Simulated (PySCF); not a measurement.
acetate (C2H3O2), SMILES [O-]C(C)=O, charge -1.

Geometry optimised at PBE0-D3(BJ)/def2-SVPD.

Two levels are set side by side: PBE/def2-TZVPD (PySCF) and PBE0/def2-TZVPD (PySCF). Same geometry, gas phase. Differences are taken from unrounded values.

| quantity | PBE |
|---|---|
| orbital gap (eV) | 3.21 |
| highest occupied level (eV) | 0.41 |
| lowest empty level (eV) | 3.62 |
| mean polarisability (bohr³) | 52.3 |

These are the PBE values. What does PBE0 give? (An estimate is asked for; the answer gives what the named calculation found.)


```json
[
 {"quantity": "orbital gap (eV)", "PBE0": "5.33", "PBE minus PBE0": "-2.12"},
 {"quantity": "highest occupied level (eV)", "PBE0": "-1.18", "PBE minus PBE0": "1.59"},
 {"quantity": "lowest empty level (eV)", "PBE0": "4.15", "PBE minus PBE0": "-0.53"},
 {"quantity": "mean polarisability (bohr³)", "PBE0": "45.8", "PBE minus PBE0": "6.5"}
]
```

PBE's occupied levels lie high since its potential decays too fast outside the molecule; exact exchange lowers them and widens the gap. Loosely held outer electrons make PBE densities more polarisable. Differences between two approximate levels are no errors against the true value.

Rough cost on one machine, each run with all the roots and properties that it gave: PBE0 against PBE within a factor of 2.
